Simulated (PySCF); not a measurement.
PySCF input for C2H8OSi2, SMILES C[Si@H]1CO[SiH2]1, ωB97X/def2-TZVP. Coordinates come from a TPSSh-D3(BJ)/def2-SVP optimisation. The structure was generated by enumeration; whether it is a known compound was not checked.

```python
import numpy as np
from pyscf import gto, scf, dft, lo
from pyscf.data import radii
from pyscf.prop.polarizability import rks as pol

mol = gto.M(
    atom='''
    C     2.33234552   -0.73020188   -0.09647745
    Si    0.74582508   -0.04752275    0.66345638
    C    -0.04778342    1.46367060   -0.26343087
    O    -1.31439407    0.89322434   -0.69582192
    Si   -1.34925816   -0.70912144   -0.12390380
    H     2.59903512   -1.69923958    0.35579610
    H     3.17504386   -0.03778902    0.06601770
    H     2.21089138   -0.87981149   -1.18087622
    H     0.93006271    0.17510324    2.12763007
    H    -0.23817285    2.34731218    0.37090700
    H     0.52210565    1.80508628   -1.14637311
    H    -2.48501637   -0.95945920    0.80899913
    H    -1.45810650   -1.70479090   -1.22981148
    ''',
    basis='def2-TZVP',
    charge=0,
    spin=0,
    max_memory=1600,
    verbose=4,
)
mf = dft.RKS(mol, xc='wb97x').density_fit(auxbasis='def2-universal-jkfit')
mf.grids.level = 3
mf.conv_tol = 1e-10
mf.max_cycle = 100
mf.kernel()
mf.analyze()

# [left out here: the lines that compute and print the populations, bond orders and multipoles]
```

Program output:

```
PySCF version 2.14.0

[INPUT] verbose = 4
[INPUT] num. atoms = 13
[INPUT] num. electrons = 56
[INPUT] charge = 0
[INPUT] spin (= nelec alpha-beta = 2S) = 0
[INPUT] symmetry False subgroup None
[INPUT] Mole.unit = angstrom
[INPUT] Symbol           X                Y                Z      unit          X                Y                Z       unit  Magmom
[INPUT]  1 C      2.332345520000  -0.730201880000  -0.096477450000 AA    4.407494260656  -1.379881568843  -0.182315957696 Bohr   0.0
[INPUT]  2 Si     0.745825080000  -0.047522750000   0.663456380000 AA    1.409405138032  -0.089804982186   1.253750853795 Bohr   0.0
[INPUT]  3 C     -0.047783420000   1.463670600000  -0.263430870000 AA   -0.090297577095   2.765936570578  -0.497812197056 Bohr   0.0
[INPUT]  4 O     -1.314394070000   0.893224340000  -0.695821920000 AA   -2.483844812052   1.687949370395  -1.314912860269 Bohr   0.0
[INPUT]  5 Si    -1.349258160000  -0.709121440000  -0.123903800000 AA   -2.549728393735  -1.340045310657  -0.234144247793 Bohr   0.0
[INPUT]  6 H      2.599035120000  -1.699239580000   0.355796100000 AA    4.911464564926  -3.211097426221   0.672357185188 Bohr   0.0
[INPUT]  7 H      3.175043860000  -0.037789020000   0.066017700000 AA    5.999963328882  -0.071410898316   0.124755372374 Bohr   0.0
[INPUT]  8 H      2.210891380000  -0.879811490000  -1.180876220000 AA    4.177979199362  -1.662602757346  -2.231532642812 Bohr   0.0
[INPUT]  9 H      0.930062710000   0.175103240000   2.127630070000 AA    1.757563800571   0.330897167124   4.020638126689 Bohr   0.0
[INPUT] 10 H     -0.238172850000   2.347312180000   0.370907000000 AA   -0.450081456807   4.435777149056   0.700912647684 Bohr   0.0
[INPUT] 11 H      0.522105650000   1.805086280000  -1.146373110000 AA    0.986636686588   3.411118700410  -2.166331214466 Bohr   0.0
[INPUT] 12 H     -2.485016370000  -0.959459200000   0.808999130000 AA   -4.696000354361  -1.813115115694   1.528786790711 Bohr   0.0
[...]
MO #187 energy= 4.2705320157194    occ= 0
MO #188 energy= 4.32405647111573   occ= 0
MO #189 energy= 4.33612563014483   occ= 0
MO #190 energy= 4.37008329977212   occ= 0
MO #191 energy= 4.460859746037     occ= 0
MO #192 energy= 4.65762954736608   occ= 0
MO #193 energy= 5.31290165537824   occ= 0
MO #194 energy= 5.31708434862533   occ= 0
MO #195 energy= 5.39618939600995   occ= 0
MO #196 energy= 5.46661500323972   occ= 0
MO #197 energy= 5.79846554195717   occ= 0
MO #198 energy= 5.82730008348693   occ= 0
MO #199 energy= 6.00054673887312   occ= 0
MO #200 energy= 6.29412113327055   occ= 0
MO #201 energy= 6.37293764445002   occ= 0
MO #202 energy= 6.45525903622241   occ= 0
MO #203 energy= 6.4765378726428    occ= 0
MO #204 energy= 6.59064497844665   occ= 0
MO #205 energy= 6.69169183612465   occ= 0
MO #206 energy= 6.74385565837404   occ= 0
MO #207 energy= 6.84808289623438   occ= 0
MO #208 energy= 6.86125753689552   occ= 0
MO #209 energy= 7.05936437422153   occ= 0
MO #210 energy= 7.1613523574896    occ= 0
MO #211 energy= 10.9725323081257   occ= 0
MO #212 energy= 11.317850095111    occ= 0
MO #213 energy= 22.2298212093904   occ= 0
MO #214 energy= 22.2538184668531   occ= 0
MO #215 energy= 43.8339700556156   occ= 0
 ** Mulliken pop on meta-lowdin orthogonal AOs  **
 ** Mulliken pop  **
pop of  0 C 1s            1.99991
pop of  0 C 2s            1.06588
pop of  0 C 3s            0.00128
pop of  0 C 4s            0.00225
pop of  0 C 5s            0.00015
pop of  0 C 2px           1.19384
pop of  0 C 2py           1.14774
pop of  0 C 2pz           1.15054
pop of  0 C 3px           0.00147
pop of  0 C 3py           0.00123
pop of  0 C 3pz           0.00157
pop of  0 C 4px           0.00039
pop of  0 C 4py           0.00023
pop of  0 C 4pz           0.00036
pop of  0 C 3dxy          0.00087
pop of  0 C 3dyz          0.00090
pop of  0 C 3dz^2         0.00101
pop of  0 C 3dxz          0.00082
pop of  0 C 3dx2-y2       0.00073
pop of  0 C 4dxy          0.00033
pop of  0 C 4dyz          0.00014
pop of  0 C 4dz^2         0.00037
pop of  0 C 4dxz          0.00019
pop of  0 C 4dx2-y2       0.00031
pop of  0 C 4f-3          0.00059
pop of  0 C 4f-2          0.00009
pop of  0 C 4f-1          0.00010
pop of  0 C 4f+0          0.00091
pop of  0 C 4f+1          0.00012
pop of  0 C 4f+2          0.00005
pop of  0 C 4f+3          0.00025
pop of  1 Si 1s           1.99999
pop of  1 Si 2s           1.99970
pop of  1 Si 3s           1.07227
pop of  1 Si 4s           0.00228
pop of  1 Si 5s           0.00025
pop of  1 Si 2px          1.99986
pop of  1 Si 2py          1.99985
pop of  1 Si 2pz          1.99985
pop of  1 Si 3px          0.80914
pop of  1 Si 3py          0.73790
pop of  1 Si 3pz          0.80641
pop of  1 Si 4px          0.00585
pop of  1 Si 4py          0.00479
pop of  1 Si 4pz          0.00595
pop of  1 Si 5px          0.00067
pop of  1 Si 5py          0.00055
pop of  1 Si 5pz          0.00053
pop of  1 Si 6px          0.00006
pop of  1 Si 6py          0.00005
pop of  1 Si 6pz          0.00005
pop of  1 Si 3dxy         0.01071
pop of  1 Si 3dyz         0.00497
pop of  1 Si 3dz^2        0.00882
pop of  1 Si 3dxz         0.00451
pop of  1 Si 3dx2-y2      0.00491
pop of  1 Si 4dxy         0.00132
pop of  1 Si 4dyz         0.00083
pop of  1 Si 4dz^2        0.00297
pop of  1 Si 4dxz         0.00104
pop of  1 Si 4dx2-y2      0.00155
pop of  1 Si 4f-3         0.00077
pop of  1 Si 4f-2         0.00019
pop of  1 Si 4f-1         0.00012
pop of  1 Si 4f+0         0.00103
pop of  1 Si 4f+1         0.00043
pop of  1 Si 4f+2         0.00048
pop of  1 Si 4f+3         0.00031
pop of  2 C 1s            1.99992
pop of  2 C 2s            1.05456
pop of  2 C 3s            0.00258
pop of  2 C 4s            0.00168
pop of  2 C 5s            0.00018
pop of  2 C 2px           0.87953
pop of  2 C 2py           1.12634
pop of  2 C 2pz           1.12542
pop of  2 C 3px           0.00323
pop of  2 C 3py           0.00305
pop of  2 C 3pz           0.00291
pop of  2 C 4px           0.00074
pop of  2 C 4py           0.00049
pop of  2 C 4pz           0.00057
pop of  2 C 3dxy          0.00287
pop of  2 C 3dyz          0.00228
pop of  2 C 3dz^2         0.00158
pop of  2 C 3dxz          0.00302
pop of  2 C 3dx2-y2       0.00281
pop of  2 C 4dxy          0.00021
pop of  2 C 4dyz          0.00043
pop of  2 C 4dz^2         0.00038
pop of  2 C 4dxz          0.00032
pop of  2 C 4dx2-y2       0.00046
pop of  2 C 4f-3          0.00018
pop of  2 C 4f-2          0.00057
pop of  2 C 4f-1          0.00019
pop of  2 C 4f+0          0.00013
pop of  2 C 4f+1          0.00020
pop of  2 C 4f+2          0.00053
pop of  2 C 4f+3          0.00008
pop of  3 O 1s            1.99996
pop of  3 O 2s            1.65741
pop of  3 O 3s            0.00268
pop of  3 O 4s            0.00089
pop of  3 O 5s            0.00007
pop of  3 O 2px           1.53079
pop of  3 O 2py           1.59768
pop of  3 O 2pz           1.81734
pop of  3 O 3px           0.00421
pop of  3 O 3py           0.00353
pop of  3 O 3pz           0.00642
pop of  3 O 4px           0.00022
pop of  3 O 4py           0.00135
pop of  3 O 4pz           0.00051
pop of  3 O 3dxy          0.00160
pop of  3 O 3dyz          0.00251
pop of  3 O 3dz^2         0.00217
pop of  3 O 3dxz          0.00199
pop of  3 O 3dx2-y2       0.00312
pop of  3 O 4dxy          0.00017
pop of  3 O 4dyz          0.00040
pop of  3 O 4dz^2         0.00028
pop of  3 O 4dxz          0.00018
pop of  3 O 4dx2-y2       0.00035
pop of  3 O 4f-3          0.00018
pop of  3 O 4f-2          0.00006
pop of  3 O 4f-1          0.00009
pop of  3 O 4f+0          0.00013
pop of  3 O 4f+1          0.00006
pop of  3 O 4f+2          0.00006
pop of  3 O 4f+3          0.00006
pop of  4 Si 1s           1.99999
pop of  4 Si 2s           1.99970
pop of  4 Si 3s           1.06146
pop of  4 Si 4s           0.00442
pop of  4 Si 5s           0.00032
pop of  4 Si 2px          1.99986
pop of  4 Si 2py          1.99985
pop of  4 Si 2pz          1.99986
pop of  4 Si 3px          0.88393
pop of  4 Si 3py          0.53040
pop of  4 Si 3pz          0.79383
pop of  4 Si 4px          0.00829
pop of  4 Si 4py          0.01034
pop of  4 Si 4pz          0.00938
pop of  4 Si 5px          0.00027
pop of  4 Si 5py          0.00122
pop of  4 Si 5pz          0.00068
pop of  4 Si 6px          0.00003
pop of  4 Si 6py          0.00011
pop of  4 Si 6pz          0.00005
pop of  4 Si 3dxy         0.00776
pop of  4 Si 3dyz         0.01501
pop of  4 Si 3dz^2        0.00625
pop of  4 Si 3dxz         0.01127
pop of  4 Si 3dx2-y2      0.01288
pop of  4 Si 4dxy         0.00079
pop of  4 Si 4dyz         0.00308
pop of  4 Si 4dz^2        0.00051
pop of  4 Si 4dxz         0.00200
pop of  4 Si 4dx2-y2      0.00314
pop of  4 Si 4f-3         0.00049
pop of  4 Si 4f-2         0.00048
pop of  4 Si 4f-1         0.00041
pop of  4 Si 4f+0         0.00034
pop of  4 Si 4f+1         0.00031
pop of  4 Si 4f+2         0.00155
pop of  4 Si 4f+3         0.00037
pop of  5 H 1s            0.86370
pop of  5 H 2s            0.00379
pop of  5 H 3s            0.00208
pop of  5 H 2px           0.00013
pop of  5 H 2py           0.00057
pop of  5 H 2pz           0.00013
pop of  6 H 1s            0.86612
pop of  6 H 2s            0.00391
pop of  6 H 3s            0.00209
pop of  6 H 2px           0.00052
pop of  6 H 2py           0.00027
pop of  6 H 2pz           0.00004
pop of  7 H 1s            0.86627
pop of  7 H 2s            0.00366
pop of  7 H 3s            0.00212
pop of  7 H 2px           0.00006
pop of  7 H 2py           0.00004
pop of  7 H 2pz           0.00073
pop of  8 H 1s            1.09105
pop of  8 H 2s            0.00258
pop of  8 H 3s            0.00043
pop of  8 H 2px           0.00013
pop of  8 H 2py           0.00013
pop of  8 H 2pz           0.00349
pop of  9 H 1s            0.87827
pop of  9 H 2s            0.00417
pop of  9 H 3s            0.00236
pop of  9 H 2px           0.00021
pop of  9 H 2py           0.00065
pop of  9 H 2pz           0.00034
pop of  10 H 1s           0.88228
pop of  10 H 2s           0.00400
pop of  10 H 3s           0.00233
pop of  10 H 2px          0.00024
pop of  10 H 2py          0.00022
pop of  10 H 2pz          0.00075
pop of  11 H 1s           1.09957
pop of  11 H 2s           0.00306
pop of  11 H 3s           0.00105
pop of  11 H 2px          0.00289
pop of  11 H 2py          0.00018
pop of  11 H 2pz          0.00170
pop of  12 H 1s           1.10278
pop of  12 H 2s           0.00291
pop of  12 H 3s           0.00108
pop of  12 H 2px          0.00009
pop of  12 H 2py          0.00178
pop of  12 H 2pz          0.00287
 [note: PySCF takes these on meta-Lowdin orbitals]
 ** Mulliken atomic charges  **
charge of    0C =     -0.57460
charge of    1Si =      0.50902
charge of    2C =     -0.21746
charge of    3O =     -0.63649
charge of    4Si =      0.62936
charge of    5H =      0.12960
charge of    6H =      0.12705
charge of    7H =      0.12712
charge of    8H =     -0.09781
charge of    9H =      0.11399
charge of   10H =      0.11019
charge of   11H =     -0.10845
charge of   12H =     -0.11151
Dipole moment(X, Y, Z, Debye):  2.03403, -0.66131,  0.57099
Mulliken charges [-0.4763  0.1772 -0.1264 -0.3969  0.328   0.1364  0.1358  0.1392 -0.0306
  0.1091  0.103  -0.0476 -0.0509] spin [0. 0. 0. 0. 0. 0. 0. 0. 0. 0. 0. 0. 0.]
lowdin charges [-0.4616  0.2299 -0.4099  0.0012  0.1419  0.1303  0.1291  0.1299 -0.0293
  0.1167  0.1161 -0.0469 -0.0476] spin [0. 0. 0. 0. 0. 0. 0. 0. 0. 0. 0. 0. 0.]
meta_lowdin charges [-0.5746  0.509  -0.2175 -0.6365  0.6294  0.1296  0.127   0.1271 -0.0978
  0.114   0.1102 -0.1084 -0.1115] spin [0. 0. 0. 0. 0. 0. 0. 0. 0. 0. 0. 0. 0.]
IAO charges [-0.7071  0.6243 -0.3145 -0.6774  0.7399  0.1578  0.1548  0.1552 -0.1254
  0.1425  0.1383 -0.1426 -0.146 ] spin [0. 0. 0. 0. 0. 0. 0. 0. 0. 0. 0. 0. 0.]
bond order C1-Si2: Mayer 0.969, Wiberg (Lowdin) 1.223
bond order Si2-C3: Mayer 0.919, Wiberg (Lowdin) 1.068
bond order Si2-O4: Mayer 0.006, Wiberg (Lowdin) 0.187
bond order C3-O4: Mayer 0.953, Wiberg (Lowdin) 1.424
bond order Si2-Si5: Mayer 0.974, Wiberg (Lowdin) 1.022
bond order C3-Si5: Mayer 0.013, Wiberg (Lowdin) 0.323
bond order O4-Si5: Mayer 1.091, Wiberg (Lowdin) 1.464
bond order C1-H6: Mayer 0.955, Wiberg (Lowdin) 0.905
bond order C1-H7: Mayer 0.953, Wiberg (Lowdin) 0.904
bond order C1-H8: Mayer 0.953, Wiberg (Lowdin) 0.905
bond order Si2-H9: Mayer 0.957, Wiberg (Lowdin) 0.909
bond order C3-H10: Mayer 0.952, Wiberg (Lowdin) 0.903
bond order C3-H11: Mayer 0.945, Wiberg (Lowdin) 0.902
bond order Si5-H12: Mayer 0.936, Wiberg (Lowdin) 0.954
bond order Si5-H13: Mayer 0.934, Wiberg (Lowdin) 0.953
dipole / D [ 2.034  -0.6613  0.571 ] traceless quadrupole (Buckingham) / D A [[-0.5295  2.739  -2.3796]
 [ 2.739   2.1378  0.8577]
 [-2.3796  0.8577 -1.6083]]
ESP charges [-0.7544  0.4986 -0.2436 -0.2928  0.1693  0.1877  0.2037  0.2024 -0.125
  0.108   0.1286 -0.0462 -0.0363]
Isotropic polarizability 79.3143123144
Polarizability anisotropy 18.158220512
 [note: both in bohr^3. PySCF takes this anisotropy from the diagonal elements alone, so it depends on the axes; the off-diagonal elements here (xy 3.43, xz 2.80, yz 1.59) make the true, rotation-invariant anisotropy larger]
```

The run converged.

Cost: roughly 120 core-seconds.
